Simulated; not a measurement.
One change: `C[Si](C)(C)[AlH2]` becomes `B[Si](C)(C)C`.

PBE0-D4/def2-TZVP geometries, multiplicity 1.

| property | `C[Si](C)(C)[AlH2]` |
| --- | --- |
| LUMO energy (ωB97M-V/def2-TZVPP) / eV | -0.22 |
| HOMO energy (ωB97M-V/def2-TZVPP) / eV | -8.77 |
| HOMO–LUMO gap (PBE0/def2-TZVPP) / eV | 4.97 |
| HOMO–LUMO gap (B3LYP/def2-TZVPP) / eV | 4.61 |
| size of the dipole moment (B3LYP/def2-TZVPP) / D | 1.15 |
| size of the dipole moment (PBE/def2-TZVPP) / D | 1.25 |

(1) Give the same properties after the change, and the shifts. (Estimate.)

Answers

(1) The program gave:
```json
{"property": "LUMO energy (ωB97M-V/def2-TZVPP) / eV", "`B[Si](C)(C)C`": "-0.16", "shift": "0.06"}
{"property": "HOMO energy (ωB97M-V/def2-TZVPP) / eV", "`B[Si](C)(C)C`": "-9.72", "shift": "-0.95"}
{"property": "HOMO–LUMO gap (PBE0/def2-TZVPP) / eV", "`B[Si](C)(C)C`": "5.47", "shift": "0.50"}
{"property": "HOMO–LUMO gap (B3LYP/def2-TZVPP) / eV", "`B[Si](C)(C)C`": "5.08", "shift": "0.47"}
{"property": "size of the dipole moment (B3LYP/def2-TZVPP) / D", "`B[Si](C)(C)C`": "0.52", "shift": "-0.63"}
{"property": "size of the dipole moment (PBE/def2-TZVPP) / D", "`B[Si](C)(C)C`": "0.66", "shift": "-0.59"}
```

With PBE0 the HOMO falls by 0.76 eV and the LUMO falls by 0.25 eV, so the gap widens by about 0.51 eV. PBE moves the HOMO by -0.59 eV and ωB97M-V by -0.95 eV. Dipoles are sizes alone; their direction can turn.

B3LYP here is the variant with VWN-RPA as its local correlation; programs differ in this.

Wall times of runs on species here (16 atoms): PBE0-D4/def2-TZVPP single point (2 runs), 4.7 to 6 s each; B97M-V/def2-TZVPP single point (2 runs), 14 to 16 s each; wB97M-V/def2-TZVPP single point (2 runs), 19 to 21 s each; PBE0-D4/def2-TZVP relaxation (2 runs), 31 s to 1.9 min each; PBE0-D4/def2-TZVP vibrational analysis (2 runs), 4.7 to 5.8 min each. They ran on 4 threads of Arm Neoverse V1 or Arm Neoverse V2. The hosts were shared with other jobs. The program was a development build.
